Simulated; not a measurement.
Match the barriers

Saddle point of CH9AlAsN, singlet (CH₆AlN ([CH3][NH][AlH2]) + AsH₃ → AlAsH₄ ([AlH2][AsH2]) + CH₅N ([CH3][NH2]) (still joined by a long Al–N bond); bonds formed: N2–H6; dative contacts that become bonds: Al1–As7; bonds broken: H6–As7; bonds weakened to dative contacts: Al1–N2), PBE0-D4/def2-TZVP structure:

```xyz
13
angstrom
Al -0.3472 0.4225 1.4318
N 0.6209 -0.6973 0.2559
C -0.0345 -1.7650 -0.4861
H -1.8745 0.0260 1.6045
H 0.5796 1.0620 2.5514
H 0.6385 0.5506 -0.6937
As -0.1473 2.0298 -0.6097
H 1.5478 -0.9749 0.5552
H -0.9448 -1.3761 -0.9537
H -0.3353 -2.6100 0.1431
H 0.6046 -2.1480 -1.2872
H 0.7953 3.1886 -0.7704
H -1.1026 2.2920 -1.7411
```

Computed with an electronic-structure code (basis: def2-TZVPP, with def2-QZVPP for the basis limit); correlated methods freeze the cores. Filled d shells of the heavier atoms are correlated. The def2 sets are not built for correlating such inner shells, so the correlated values are less sure here. B3LYP uses VWN-RPA correlation. Extrapolation: Hartree–Fock as exp(−7.88 √X), correlation as X^−2.97. Four methods, as single points on the PBE0-D4 structures, gave these electronic barriers from the start structure: 81.2, 89.1, 103.1, 137.5 kJ/mol.

Q: The methods were, in alphabetical order, B3LYP-D4, BHLYP-D4, BLYP-D4, HF. Which gave which? (Judge from chemistry; the calculation decides.)

A: By the calculation: BLYP-D4 81.2; B3LYP-D4 89.1; BHLYP-D4 103.1; HF 137.5 kJ/mol. For comparison, CCSD(T) at an estimated basis limit (MP2 extrapolated from triple and quadruple zeta, plus CCSD(T) − MP2 in triple zeta) gives 89.5 kJ/mol.

T1 diagnostic: at most 0.012.

Labels in which every atom is bracketed show which atoms are joined, not bond orders.

For scale, one of the runs: CCSD(T)/def2-TZVPP, 278 basis functions, launched by `dft run in.yaml --threads 8 --pin off --events-out ev --progress --plain --max-ram 19148MiB`. Time: 2.3 min of wall clock on 8 CPU threads of a Oxide Virtual Turin-like; the host was shared. Peak host memory: 7.7 GiB.
